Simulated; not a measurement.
**One reagent, a row of partners**

Four-centre ligand exchange: H₂ meets different compounds of Si. Each row is one chosen step, not always the lowest open to these reactants.

Gas-phase electronic energies, without zero-point energy, by CCSD(T) at an estimated basis limit (MP2 extrapolated from triple and quadruple zeta, plus CCSD(T) − MP2 in triple zeta); the program, def2-TZVPP and QZVPP, frozen cores, on PBE0-D4/def2-TZVP structures. Extrapolation: Hartree–Fock as exp(−7.88 √X), correlation as X^−2.97. All energies, in eV, count from the separated reactants, without counterpoise correction; the start and end structures are the complexes reached by relaxing down from the saddle, and deeper ones may exist. Brackets give SMILES, or, where every atom is bracketed, only which atoms are joined. Steps whose reference was doubtful or whose search ended elsewhere are left out.

| reactants | products | broken | formed | start structure | saddle | end structure | saddle by PBE0-D4/TZ |
| --- | --- | --- | --- | --- | --- | --- | --- |
| Si₂H₄F₂ ([F][SiH]([F])[SiH3]) + H₂ | SiH₂F₂ ([F][SiH2][F]) + SiH₄ | H–H, Si–Si | H–Si, H–Si | -0.027 | ? | -0.394 | 2.295 |
| C₃H₁₀Si (C[SiH](C)C) + H₂ | C₂H₈Si (C[SiH2]C) + CH₄ | C–Si, H–H | C–H, H–Si | -0.019 | 3.086 | -0.278 | 2.827 |
| Si₃H₈ ([SiH3][SiH2][SiH3]) + H₂ | Si₂H₆ ([SiH3][SiH3]) + SiH₄ | H–H, Si–Si | H–Si, H–Si | -0.023 | 3.074 | -0.192 | 2.820 |
| CH₄F₂Si ([CH3][SiH]([F])[F]) + H₂ | SiH₂F₂ ([F][SiH2][F]) + CH₄ | C–Si, H–H | C–H, H–Si | -0.027 | 2.953 | -0.157 | 2.674 |
| C₂H₉NSi (CN(C)[SiH3]) + H₂ | C₂H₇N (CNC) + SiH₄ | H–H, N–Si | H–N, H–Si | -0.051 | 1.887 | 0.071 | 1.643 |
| SiNH₃F₂ ([NH2][SiH]([F])[F]) + H₂ | SiH₂F₂ ([F][SiH2][F]) + NH₃ | H–H, N–Si | H–N, H–Si | -0.016 | 2.197 | 0.332 | 1.900 |

(1) Fit a straight line of the saddle against the PBE0-D4 saddle to the 5 complete rows, and use it to predict the missing value.

(2) How do the PBE0-D4 saddles lie against the coupled-cluster estimate?

The T1 diagnostic stays at or below 0.015.

For scale, one of the runs: CCSD(T)/def2-TZVPP, 303 basis functions, launched by `dft run in.yaml --threads 8 --pin off --events-out ev --progress --plain --max-ram 19148MiB`. The run took 2.7 min on 8 CPU threads of an Arm Neoverse V1 (shared host), with 11 GiB of host memory at its peak.

Results:

(1) Means: x̄ = 2.373, ȳ = 2.639. Σ(x − x̄)(y − ȳ) = 1.25 and Σ(x − x̄)² = 1.253, so the slope is 0.997 (correlation 1.00). For x = 2.295: y = 2.639 + 0.997 × (2.295 − (2.373)) = 2.561 eV. The calculation gives 2.570 eV, so the line misses by 0.009 eV.

Above its own start structure that saddle lies 2.597 eV.

(2) All lower, by 0.243 to 0.297 eV.
